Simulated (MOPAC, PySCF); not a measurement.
[Zn(Cl)(N(CH3)2)], neutral singlet in the gas phase. 

Cartesian coordinates (Å):
```xyz
11

Zn     0.0467     0.0012    -0.1310
Cl    -1.6505    -1.2331     0.1194
N      1.5824     0.9694    -0.2362
C      1.6824     2.2932     0.3535
C      2.5358     0.7422    -1.3088
H      2.7011     2.4623     0.7684
H      1.4904     3.1196    -0.3713
H      0.9673     2.4089     1.1878
H      2.4135     1.4417    -2.1695
H      3.5786     0.8675    -0.9406
H      2.4503    -0.2871    -1.7014
```
Charge 0, multiplicity 1.

All levels are single points at this geometry (TPSS-D3(BJ)/def2-SVP); Pople sets use spherical d functions. Orbital energies aren't observables, and empty levels follow the basis.

B3LYP/6-31G* (LANL2DZ on Zn) in PySCF gives dipole (D) = 2.68.

### Question
Estimate the dipole (D) from each of these levels: PBE-D3(BJ)/def2-TZVP in PySCF; TPSSh-D3(BJ)/def2-TZVP in PySCF; B3LYP/6-311+G** (LANL2DZ on Zn) in PySCF; B3LYP/LANL2DZ in PySCF; M06-2X/6-31G* (LANL2DZ on Zn) in PySCF; HF/STO-3G in PySCF; AM1 in MOPAC; PM3 in MOPAC.

### Answer

```
level                                     dipole (D)
----------------------------------------  ----------
PBE-D3(BJ)/def2-TZVP in PySCF                   2.17
TPSSh-D3(BJ)/def2-TZVP in PySCF                 2.20
B3LYP/6-311+G** (LANL2DZ on Zn) in PySCF        2.39
B3LYP/LANL2DZ in PySCF                          3.03
M06-2X/6-31G* (LANL2DZ on Zn) in PySCF          2.69
HF/STO-3G in PySCF                              3.39
AM1 in MOPAC                                    2.39
PM3 in MOPAC                                    2.79
```
